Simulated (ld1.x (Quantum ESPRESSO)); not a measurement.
# Pseudopotential generation for Tm: PAW, revPBE, scalar-relativistic.

ld1.x (Quantum ESPRESSO) 7.5 input, shortened:

```
&input
   title='Tm', zed=69., rel=1, dft='REVPBE', iswitch=3,
   config='[Xe] 4f13 5d0 6s1 6p1'
 /
 &inputp
   pseudotype=3, lpaw=.true., tm=.true., lloc=-2, rcloc=0.95,
   nlcc=.true., new_core_ps=.true.,
   which_augfun='BESSEL', rmatch_augfun=0.65
 /
8
5S  1  0   2.00   0.00  1.70  2.05  0.0
6S  2  0   1.00   0.00  1.70  2.05  0.0
5P  2  1   6.00   0.00  1.95  2.35  0.0
6P  3  1   1.00   0.00  1.95  2.35  0.0
5D  3  2   0.00   0.00  2.50  3.30  0.0
5D  3  2   0.00   0.50  2.50  3.30  0.0
4F  4  3  13.00   0.00  0.95  1.25  0.0
4F  4  3   0.00   1.35  0.95  1.25  0.0
 &test
   configts(1)='4f13 5s2 5p6 5d0 6s1 6p1'
 /
```

Calculated quality:

```json
{"Ghost test": "ghost state, extra bound levels that the all-electron valence spectrum of the same l lacks: s at -55.9 eV (p not tested); a true bound ghost makes a file unfit for plane-wave use (spherical-Bessel basis up to 400 Ry, 20 bohr box)", "Configuration tests": "test run stopped at test 2 of 7 (negative rho)", "Lowest eigenvalue of the overlap operator": "-0.42 (p channel); it is negative, so in a basis up to 400 Ry S is not positive definite and the file is unfit for use"}
```

Note: ghost state, extra bound levels that the all-electron valence spectrum of the same l lacks: s at -55.9 eV (p not tested). A true bound ghost makes a file unfit for plane-wave use. Its overlap operator is not positive definite in a basis up to 400 Ry (lowest eigenvalue p -0.42), so the file is unfit for use: the generalised eigenproblem breaks down once the basis is large enough, and its test numbers describe a broken file.

Generation and tests took about 4 s on one core of a shared server CPU.
